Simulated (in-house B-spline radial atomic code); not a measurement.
Values are calculated unless marked as measured or tabulated.
Extrapolating the RPA correlation energy in partial waves: Hs⁸⁺

All-electron RPA on Hartree-Fock orbitals from an all-electron radial atomic-structure program (B-spline basis), scalar-relativistic (spin-free one-electron X2C), finite nucleus, configuration [Rn] 5f14. Without the two-electron picture change, the correlation of inner shells comes somewhat too large for so heavy an element. With empty states up to angular momentum L the sums are:

| L | E_c(L) (hartree) |
| --- | --- |
| 5 | -7.824519 |
| 6 | -8.456673 |
| 7 | -8.801520 |
| 8 | -9.003478 |
| 9 | -9.124211 |

For large l each further wave adds A/(l + 1/2)⁴, because the basis must build the cusp where two electrons meet.

Q: Estimate the limit from L = 8 and L = 9.

A: Wave 9 adds -0.120733, against a sum of (l + 1/2)⁻⁴ of 1.22774e-04, so A = -983.38. The sum over l > 9 is ζ(4, 10.5) = 3.3168e-04, close to 1/(3 × 10³) = 3.3333e-04. The tail is -0.326168 and the limit -9.45038 hartree.

Q: How good is the estimate?

A: A run to L = 11 sums to -9.24782 and extrapolates to -9.41004 hartree, 17.97 millihartree from the run before, so it has not settled and is itself too deep. The estimate differs from that by -40.33 millihartree, while the bare sum at L = 9 misses 285.8 millihartree (3.0 %).

Timing: 7 timed runs behind this needed 5.3 to 10 s of wall time each (median 7.8 s), on one thread (processor not recorded).
